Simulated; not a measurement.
Reactions of `[OH][Ge]([OH])([OH])[SiH3]`.

Program: an electronic-structure code. Geometries: PBE0-D4/def2-TZVP. ΔE: electronic, gas phase. CCSD(T)/CBS is the MP2 limit (def2-TZVPP, def2-QZVPP) plus CCSD(T) − MP2 in def2-TZVPP, frozen cores. This one scheme is used for every species, atoms too. No spin–orbit coupling; open shells (•) take unrestricted orbitals. Spin–orbit coupling would lower the free atoms: a little for O, Si; clearly for Ge. For Ge outer-core shells are correlated without core-valence functions, so the limit isn't a true one: a few kJ/mol of doubt a bond, and 10 to 20 or more in all where bonds break to atoms. Scalar relativity is left out up to krypton. Each species was taken in one conformer, which may not be the lowest.

(1) Order these by ΔE at CCSD(T)/CBS, lowest first. (An estimate is asked.)
A. `[OH][Ge]([OH])([OH])[SiH3]` → `[OH][GeH]([OH])[OH]` + `[SiH2]`
B. `[OH][Ge]([OH])([OH])[SiH3]` + `C[SiH](N)Cl` → `[CH3][Ge]([OH])([OH])[SiH3]` + `N[SiH](O)Cl`
C. `[OH][Ge]([OH])([OH])[SiH3]` → Ge• + 6 H• + 3 O• + Si•
D. `[OH][Ge]([OH])([OH])[SiH3]` + `O[SiH2]S` → `[SiH3]O[SiH2]S` + `[OH][GeH]([OH])[OH]`
E. `[OH][Ge]([OH])([OH])[SiH3]` + H₂S → `[OH][GeH]([OH])[OH]` + `[SiH3]S`

Largest T1 diagnostic: 0.014, for `[SiH2]`.

## Answers

(1) D (-20.8 kcal/mol), B (-12.1 kcal/mol), E (-9.0 kcal/mol), A (+60.3 kcal/mol), C (+897.7 kcal/mol).

Wall-clock times of runs on species here: PBE0-D4/def2-TZVP vibrational analysis (8 runs), 0.9 s to 2.7 min each. They ran on 2 threads of various AMD EPYC and Intel Xeon processors (where recorded), plus one NVIDIA H100 GPU for one of the runs. Some shared hosts and GPUs; development build.
